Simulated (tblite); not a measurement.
C5H8F2SSi.
Cartesian coordinates in Å at the GFN2-xTB level; atoms count from 1:
```
atom  x, y, z in Å
F1     1.1056    1.5028    0.7929
C2     1.6947    0.2635    0.7100
C3     0.7718   -0.7346    0.0043
C4     0.3198   -0.1831   -1.3543
Si5   -1.1780    0.9184   -0.9549
F6    -2.3880    0.5728   -1.9714
C7    -1.4857    0.0934    0.7338
C8    -0.4512   -0.9700    0.8523
S9    -0.6016   -2.2795    1.7967
H10    2.6236    0.3972    0.1476
H11    1.9173   -0.0553    1.7330
H12    1.3390   -1.6651   -0.0946
H13    1.1460    0.3177   -1.8541
H14    0.0117   -1.0118   -1.9933
H15   -1.0264    2.3559   -0.9887
H16   -2.4807   -0.3222    0.8901
H17   -1.3248    0.8119    1.5407
```

All values are computed: GFN2-xTB (tblite) harmonic vibrations without scaling, gas phase. Against measured fundamentals such values can be off by several per cent, at times by over 20. Modes of hydrogen on silicon can be 10 to 20 % off. One conformer, not necessarily the lowest.

Harmonic wavenumbers (cm⁻¹): 42.3, 73.9, 111.3, 157.2, 167.6, 216.3, 258.3, 319.7, 360.8, 372.1, 518.6, 562.3, 614.1, 646.7, 701.7, 735.0, 753.1, 786.1, 825.4, 833.5, 911.7, 961.6, 1025.8, 1038.4, 1070.7, 1125.5, 1137.3, 1172.5, 1202.4, 1223.7, 1245.9, 1271.1, 1315.8, 1331.7, 1416.0, 1443.6, 1466.2, 2417.6, 2950.8, 2953.9, 2956.6, 2960.6, 2988.9, 3004.2, 3019.5.

A = 1489, B = 963.5, C = 712.5 MHz; mass 166.008 u (most abundant isotopes); point group C1, symmetry number 1.

**Question.** Zero-point energy?

**Answer.** Half the sum of the wavenumbers: 26334 cm⁻¹ = 315.03 kJ/mol.

**Question.** Give the ideal-gas entropy at 298.15 K and 1 bar in the rigid-rotor, harmonic-oscillator model (classical rotation).

**Answer.** Translation 172.61, rotation 126.07, vibration 120.77: S = 419.5 J/(mol K).

**Question.** And Cp and H(298.15 K) − H(0)?

**Answer.** Cp = 160.13 J/(mol K), of which vibrations give 126.87 (their classical limit is 45 R = 374.2); H(298.15 K) − H(0) = 28.94 kJ/mol without the zero-point energy, 19.02 from vibrations.

**Question.** How do the functions run with temperature in this model?

**Answer.** 
```csv
T (K),S (J/(mol K)),Cp (J/(mol K)),H − H(0) (kJ/mol),G − H(0) (kJ/mol),ln q(vib)
50,252.5,54.7,2.10,-10.53,0.54
100,297.9,78.2,5.44,-24.35,1.73
373.15,458.7,190.2,42.10,-129.07,8.78
500,520.5,232.3,69.02,-191.24,12.01
750,626.1,287.4,134.60,-334.99,18.11
1000,713.8,321.3,210.99,-502.80,23.71
```

q(vib) and H(0) count from the zero-point level.

**Question.** Blend soft modes into free rotors: weight 1/[1 + (100 cm⁻¹/ν̃)⁴] for the oscillator and the rest for a rotor with moment μB/(μ + B), μ = h/(8π²ν), B = 10⁻⁴⁴ kg m². What vibrational entropy results?

**Answer.** 111.18 J/(mol K) in place of 120.77, which changes −T·S at 298.15 K by +2.86 kJ/mol.

**Question.** What must be added to the electronic energy to get the Gibbs energy at 298.15 K and 1 bar?

**Answer.** ZPE + [H(298.15 K) − H(0)] − T·S = 315.03 + 28.94 − 125.06 = 218.91 kJ/mol.

Hindered rotation and anharmonicity are outside this model. Other conformers, if any are populated, would add a mixing term that is left out. The structure is chiral; the term R ln 2 for an equal mix with its mirror image is left out.

The run took 1.3 s of wall time on one thread of an Arm Neoverse N1, no GPU, shared host with 64 logical CPUs at a one-minute load of 60. This covers the Hessian and the dipole derivatives.
